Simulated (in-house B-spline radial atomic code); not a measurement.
**RPA and G0W0 on PBE0: Rn⁶⁺**

Configuration [Xe] 4f14 5d10 6s2, mean-field start PBE0. Computed with a B-spline radial code for spherical atoms: all electrons, scalar-relativistic (spin-free one-electron X2C), finite nucleus, each spin shell either full or empty, empty states to l = 9 with an (l + 1/2)⁻⁴ tail; G0W0 by contour deformation at full frequency.

Without the two-electron picture change, the correlation of inner shells comes somewhat too large for so heavy an element.

Command:
```bash
python run_gw.py task.json out
```
Settings (radii: box in bohr, nucleus in fm):
```
Z                        86
electrons                80
configuration            [Xe] 4f14 5d10 6s2
hamiltonian              x2c
method                   pbe0
lmax                     9
rms_radius               5.6915
spin_polarised           False
box_radius               9.29
intervals                66
ion_configuration        [Xe] 4f14 5d10 6s1
```

Cost of the run: 12 s on 1 thread of Arm Neoverse V2, with other jobs on the host.

Energies (hartree):

```csv
term,value
mean-field total,-23554.66778
Hartree-Fock functional on these orbitals,-23548.48571
direct second order,-8.163
second-order exchange,2.0164
SOSEX correction,1.9105
```

Task: What is the RPA correlation energy, and what remains with SOSEX?

Result: RPA gives -7.2602 hartree (-2.47 eV per electron); RPA + SOSEX gives -5.3497, and the second-order doubles -6.1465 hartree (no singles). SOSEX takes back 26 % of the RPA value.

Quasi-particle levels (eV):

| level | occupied | mean field | Σx - vxc | Σc | QP weight | G0W0 |
| --- | --- | --- | --- | --- | --- | --- |
| 6s | yes | -86.18 | -2.41 | ? | ? | ? |
| 5d | yes | -118.34 | -7.47 | -0.01 | 0.946 | -125.82 |
| 6p | no | -64.97 | 5.13 | -1.67 | 0.973 | -61.51 |

G0W0 = mean field + (Σx - vxc) + Σc, with Σc (partial-wave tail included) taken at the quasi-particle energy. Only the outer levels were computed. Levels of low weight are left out.

Task: Where does G0W0 put 6s?

Result: At -91.27 eV, with Σc = -2.68 eV and a quasi-particle weight of 0.972. The tabulated removal energy is 88 ± 2 eV (NIST, tabulated theory); the calculation leaves out spin-orbit coupling, Breit and QED terms, and what these don't explain is the method's own error.

Task: What does it cost to remove one electron (to [Xe] 4f14 5d10 6s1) by differences of total energies, each species on its own start (correlation terms add to the Hartree-Fock functional)?

Result: PBE0 90.78 eV, Hartree-Fock functional 88.27 eV, + RPA 91.12 eV, + RPA + SOSEX 90.53 eV, + second order 92.01 eV. Tabulated: 88 ± 2 eV (NIST, tabulated theory); the calculation leaves out spin-orbit coupling, Breit and QED terms, and what these don't explain is the method's own error.
